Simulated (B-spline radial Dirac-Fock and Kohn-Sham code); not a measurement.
How the binding energies of Es add up

System: neutral einsteinium, configuration 1s2 2s2 2p6 3s2 3p6 3d10 4s2 4p6 4d10 4f14 5s2 5p6 5d10 5f13 6s2 6p6 (not the ground configuration); nuclear rms radius 5.8505 fm (A = 252).

Input file task.json (cfg lists n, l and occupation; rrms is the nuclear radius in fm):

```json
{"items": [{
  "Z": 99,
  "q": 0,
  "cfg": [[1, 0, 2], [2, 0, 2], [2, 1, 6], [3, 0, 2], [3, 1, 6], [3, 2, 10], [4, 0, 2], [4, 1, 6], [4, 2, 10], [4, 3, 14], [5, 0, 2], [5, 1, 6], [5, 2, 10], [5, 3, 13], [6, 0, 2], [6, 1, 6]],
  "A": 252,
  "rrms": 5.8505,
  "do": ["binding"]
}]}
```

Launch: `python xray_run.py task.json out`

The computed values come from a radial finite-basis atomic code: ΔSCF Dirac-Fock with Breit, self-energy and vacuum polarisation, finite nucleus, configuration average. Correlation energy is missing from these numbers. Energies are counted from the vacuum level. Subshells whose hole state is unreliable or did not converge are left out.

All terms are in eV, carry their sign (relaxation lowers the binding energy) and add up to the binding energy; ⟨r⟩ is the mean radius of the orbital in the initial state.

| subshell | −ε (Koopmans) | relaxation | Gaunt | retardation | QED | binding energy | ⟨r⟩ (bohr) |
| --- | --- | --- | --- | --- | --- | --- | --- |
| 1s | 139460.0 | -118.79 | -689.47 | 67.18 | -333.75 | 138385.2 | 0.012 |
| 2s | 26996.8 | -74.18 | -87.50 | 7.03 | -58.07 | 26784.1 | 0.050 |
| 2p1/2 | 26077.1 | -80.52 | -146.38 | 13.00 | -6.83 | 25856.4 | 0.040 |
| 2p3/2 | 20522.4 | -72.89 | -88.80 | 22.08 | -8.11 | 20374.7 | 0.052 |
| 3s | 7056.1 | -46.00 | -18.07 | 1.52 | -13.64 | 6979.9 | 0.131 |
| 3p1/2 | 6635.6 | -47.82 | -29.82 | 2.12 | -2.06 | 6558.0 | 0.123 |
| 3p3/2 | 5319.4 | -43.51 | -17.60 | 4.61 | -2.29 | 5260.6 | 0.143 |
| 3d3/2 | 4669.1 | -47.56 | -13.34 | 1.37 | 0.84 | 4610.5 | 0.123 |
| 3d5/2 | 4415.9 | -46.14 | -9.46 | 1.48 | 0.23 | 4362.0 | 0.129 |
| 4s | 1913.6 | -25.94 | -4.46 | 0.39 | -3.75 | 1879.9 | 0.284 |
| 4p1/2 | 1718.3 | -26.21 | -7.37 | 0.50 | -0.51 | 1684.7 | 0.281 |
| 4p3/2 | 1358.5 | -23.89 | -3.96 | 1.16 | -0.59 | 1331.2 | 0.318 |
| 4d3/2 | 1050.8 | -24.35 | -2.45 | 0.22 | 0.22 | 1024.5 | 0.312 |
| 4d5/2 | 986.2 | -23.67 | -1.50 | 0.26 | 0.07 | 961.3 | 0.323 |
| 5s | 446.8 | -14.49 | -1.15 | 0.10 | -1.01 | 430.2 | 0.583 |
| 5p1/2 | 364.9 | -14.16 | -1.79 | 0.12 | -0.13 | 349.0 | 0.602 |
| 5p3/2 | 273.3 | -12.38 | -0.89 | 0.28 | -0.15 | 260.2 | 0.680 |
| 5d3/2 | 151.6 | -11.44 | -0.43 | 0.04 | 0.04 | 139.8 | 0.749 |
| 5d5/2 | 137.0 | -10.44 | -0.22 | 0.05 | 0.01 | 126.4 | 0.777 |
| 6s | 61.52 | -5.21 | -0.27 | 0.03 | -0.21 | 55.86 | 1.321 |
| 6p1/2 | 35.78 | -4.46 | -0.32 | 0.02 | -0.03 | 30.98 | 1.471 |
| 6p3/2 | 21.26 | -3.14 | -0.15 | 0.04 | -0.02 | 17.99 | 1.790 |

For the deepest level, K (1s), the Breit terms make up -0.450 % of the binding energy, QED -0.241 % and orbital relaxation -0.086 %.

Spin-orbit splittings: 2p 5481.7 eV, 3p 1297.4 eV, 3d 248.4 eV, 4p 353.5 eV, 4d 63.15 eV, 5p 88.78 eV, 5d 13.42 eV.
